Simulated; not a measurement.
Q: These are the eigenvalues of the occupied orbitals of an atom or ion with whole-number occupations (hartree). All-electron calculation, scalar-relativistic Kohn-Sham, PBEsol, spin-polarised, spherical densities, finite nucleus; Fermi nuclear charge, rms radius of each element as measured or else 0.836 A^(1/3) + 0.57 fm. Program: a radial shooting solver on a logarithmic mesh with Libxc functionals.

1s up: -3895.618
1s down: -3895.617
2s up: -773.7604
2s down: -773.7126
2p up: -663.4889
2p down: -663.4480
3s up: -244.1844
3s down: -244.1581
3p up: -213.0682
3p down: -213.0395
3d up: -184.5495
3d down: -184.5085
4s up: -105.5157
4s down: -105.4143
4p up: -94.38772
4p down: -94.28855
4d up: -83.19186
4d down: -83.09192

Which element is it, and in what charge state? The configuration may be excited. Open shells, if any, are filled with parallel spins first.

A: Z = 88, radium, charge +43: Ra43+ in [Kr] 4d9. The list shows which subshells hold electrons but not how many an open one holds; the 1s level, -3895.6 hartree, gives Z - s = 88.3 by -(Z - s)^2/2, which with screening and relativity narrows Z to a few neighbours, and the depths of the outer levels then fix element, charge and occupations together.

Timing: the run behind this took 0.18 s on one thread (processor not recorded).
